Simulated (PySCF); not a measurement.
Field gradients from PBE0/pcSseg-1 densities (PySCF, non-relativistic) at GFN2-xTB geometries, isolated species, one conformer each; χzz is the principal value of largest magnitude, with Q(14N) = 0.02044 b, Q(17O) = −0.0256 b. Where η is near 1, a small change in the tensor can flip the sign of χzz. GFN2-xTB bond lengths can be off by several hundredths of an ångström, more for odd bonds, and the gradients follow them. With a basis this small, the couplings can be 20 % off.

Task: Rank these 14N sites by the size of the quadrupole coupling, smallest first.
A. N5 (pyridine-type nitrogen) in `[CH:1]#[C:2][c:3]1[s:4][n:5][n:6][c:7]1[CH3:8]`
B. The nitrile nitrogen of `CO/C=C1/C[C@]1(F)C#N`
C. The imine nitrogen of `C=NC(=C)O[SiH2]C1CCC1`
D. The nitrogen bonded to 2 C of `CC#[N+]CCOC`
E. N6 (pyridine-type nitrogen) in `[CH3:1][SiH2:2][c:3]1[n:4][cH:5][n:6][n:7][c:8]1[O:9][SiH3:10]`
F. The imine nitrogen of `C#CC/C(=N\C)C(C)C`

Result: D (0.225 MHz), B (4.736 MHz), A (4.983 MHz), F (5.193 MHz), C (5.601 MHz), E (6.308 MHz).

Task: These 17O couplings (χzz in MHz, η) are listed in rising order: (-11.54, 0.55); (-10.85, 0.24); (-10.21, 0.39); (-9.666, 0.10); (8.730, 0.12); (12.49, 0.95). Assign them to: the cyclic ether oxygen of `[H]/N=C\C=C1\C[SiH2]CCCO1`; the silyl ether oxygen of `C[SiH2]C#C[Si@@H]1OCC[C@H]1Cl`; the amide oxygen of `C#C[C@](C)(CC(N)=O)[SiH2]C`; the silyl ether oxygen of `C=NC(=C)O[SiH2]C1CCC1`; the ether oxygen of `CC#[N+]CCOC`; the ring oxygen of `Fc1conc1C1CC1`.

Result: -11.54 MHz, η 0.55: the cyclic ether oxygen of `[H]/N=C\C=C1\C[SiH2]CCCO1`; -10.85 MHz, η 0.24: the ring oxygen of `Fc1conc1C1CC1`; -10.21 MHz, η 0.39: the silyl ether oxygen of `C[SiH2]C#C[Si@@H]1OCC[C@H]1Cl`; -9.666 MHz, η 0.10: the silyl ether oxygen of `C=NC(=C)O[SiH2]C1CCC1`; 8.730 MHz, η 0.12: the amide oxygen of `C#C[C@](C)(CC(N)=O)[SiH2]C`; 12.49 MHz, η 0.95: the ether oxygen of `CC#[N+]CCOC`.

All sites together:

```tsv
nucleus	site	Vzz (au)	η	χzz (MHz)
14N	the nitrile nitrogen of CO/C=C1/C[C@]1(F)C#N	-0.986	0.26	-4.736
14N	the nitrogen bonded to 2 C of CC#[N+]CCOC	0.047	0.99	0.225
14N	the imine nitrogen of C#CC/C(=N\C)C(C)C	-1.081	0.24	-5.193
14N	the imine nitrogen of C=NC(=C)O[SiH2]C1CCC1	-1.166	0.37	-5.601
14N	N6 (pyridine-type nitrogen) in [CH3:1][SiH2:2][c:3]1[n:4][cH:5][n:6][n:7][c:8]1[O:9][SiH3:10]	-1.313	0.13	-6.308
14N	N5 (pyridine-type nitrogen) in [CH:1]#[C:2][c:3]1[s:4][n:5][n:6][c:7]1[CH3:8]	-1.038	0.40	-4.983
17O	the cyclic ether oxygen of [H]/N=C\C=C1\C[SiH2]CCCO1	1.918	0.55	-11.54
17O	the silyl ether oxygen of C[SiH2]C#C[Si@@H]1OCC[C@H]1Cl	1.698	0.39	-10.21
17O	the amide oxygen of C#C[C@](C)(CC(N)=O)[SiH2]C	-1.451	0.12	8.730
17O	the silyl ether oxygen of C=NC(=C)O[SiH2]C1CCC1	1.607	0.10	-9.666
17O	the ether oxygen of CC#[N+]CCOC	-2.076	0.95	12.49
17O	the ring oxygen of Fc1conc1C1CC1	1.803	0.24	-10.85
```

Cost: 10 timed runs behind this (PBE0/pcSseg-1 NMR shielding; inputs of 12 to 23 atoms) took 21 s to 2.1 min of wall time each (median 70 s), on one thread of various AMD EPYC, Arm Neoverse and Intel Xeon processors (where recorded). Some hosts were shared, so the times are rough.
